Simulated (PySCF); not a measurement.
TiGeH3Cl3O4

The system: TiGeH3Cl3O4, a molecule; neutral, singlet. The structure, one conformer, was relaxed in the gas phase by PBE0-D3(BJ)/def2-SVP. No frequency run checks that it is a minimum.

SMILES: [OH][Ge]([OH])([OH])[O][Ti]([Cl])([Cl])[Cl]

```xyz
12

O     0.983   -0.288    1.656
Ge    0.904   -0.677   -0.042
O     0.501   -2.333   -0.435
O     2.421   -0.293   -0.809
O    -0.437    0.343   -0.622
Ti   -1.693    1.424   -0.119
Cl   -0.805    3.173    0.814
Cl   -2.857    1.999   -1.865
Cl   -2.953    0.358    1.303
H     1.856   -0.431    2.041
H    -0.420   -2.555   -0.250
H     2.538   -0.746   -1.653
```
Atom numbers follow the order of the file, from 1.

Shieldings: GIAO PBE0/pcSseg-1. Shifts are against computed references at the same level: H TMS (σ 31.27 ppm). Core levels by delta-SCF with SCAN, pcX-2 on the ionised atom and pcseg-1 elsewhere, spin-free X2C (2p3/2 is the spin-free 2p value less a third of a first-order spin-orbit splitting); from the vacuum level, for chosen atoms.

**Question.** Give the NMR and core-level values of the distinct atoms.

**Answer.** 
```json
{"atoms": "O1", "bonded to": "1 Ge + 1 H", "σ (ppm)": "283.3", "δ (ppm)": "-", "core level (eV)": "1s 539.15"}
{"atoms": "Ge2", "bonded to": "4 O", "σ (ppm)": "1375.6", "δ (ppm)": "-", "core level (eV)": "-"}
{"atoms": "O3", "bonded to": "1 Ge + 1 H", "σ (ppm)": "284.1", "δ (ppm)": "-", "core level (eV)": "1s 539.10"}
{"atoms": "O4", "bonded to": "1 Ge + 1 H", "σ (ppm)": "290.4", "δ (ppm)": "-", "core level (eV)": "1s 539.26"}
{"atoms": "O5", "bonded to": "1 Ge + 1 Ti", "σ (ppm)": "-174.3", "δ (ppm)": "-", "core level (eV)": "1s 538.10"}
{"atoms": "Ti6", "bonded to": "3 Cl + 1 O", "σ (ppm)": "-688.9", "δ (ppm)": "-", "core level (eV)": "-"}
{"atoms": "Cl7", "bonded to": "1 Ti", "σ (ppm)": "135.4", "δ (ppm)": "-", "core level (eV)": "2p3/2 205.54"}
{"atoms": "Cl8", "bonded to": "1 Ti", "σ (ppm)": "139.1", "δ (ppm)": "-", "core level (eV)": "-"}
{"atoms": "Cl9", "bonded to": "1 Ti", "σ (ppm)": "178.2", "δ (ppm)": "-", "core level (eV)": "-"}
{"atoms": "H10", "bonded to": "1 O", "σ (ppm)": "29.17", "δ (ppm)": "2.09", "core level (eV)": "-"}
{"atoms": "H11", "bonded to": "1 O", "σ (ppm)": "29.27", "δ (ppm)": "1.99", "core level (eV)": "-"}
{"atoms": "H12", "bonded to": "1 O", "σ (ppm)": "29.37", "δ (ppm)": "1.90", "core level (eV)": "-"}
```

Values are those of this one static structure; atoms that internal rotation interchanges would show their mean in an NMR spectrum.

**Question.** Which of O1, O3, O4, O5 holds its core electrons tightest, and by how much against the loosest?

**Answer.** O4 (bonded to 1 Ge + 1 H), by 1.16 eV over O5 (bonded to 1 Ge + 1 Ti).

**Question.** By CAM-B3LYP/def2-SVPD (TDDFT singlets, Tamm-Dancoff triplets, ionisation by delta-SCF), where does absorption start, and what does vertical ionisation take?

**Answer.** The lowest singlet lies at 4.61 eV (f 0.003), the strongest of the first 6 at 4.93 eV (f 0.030), the lowest triplet at 4.33 eV; vertical ionisation takes 11.34 eV.

Shieldings and excitations lack spin-orbit coupling, which matters at and next to atoms heavier than Zn.

The 3 runs behind this took 11 min in all, one thread each of Intel Xeon 6975P-C on a shared host, launched as `OMP_NUM_THREADS=1 python cluster_run.py task.json out`.
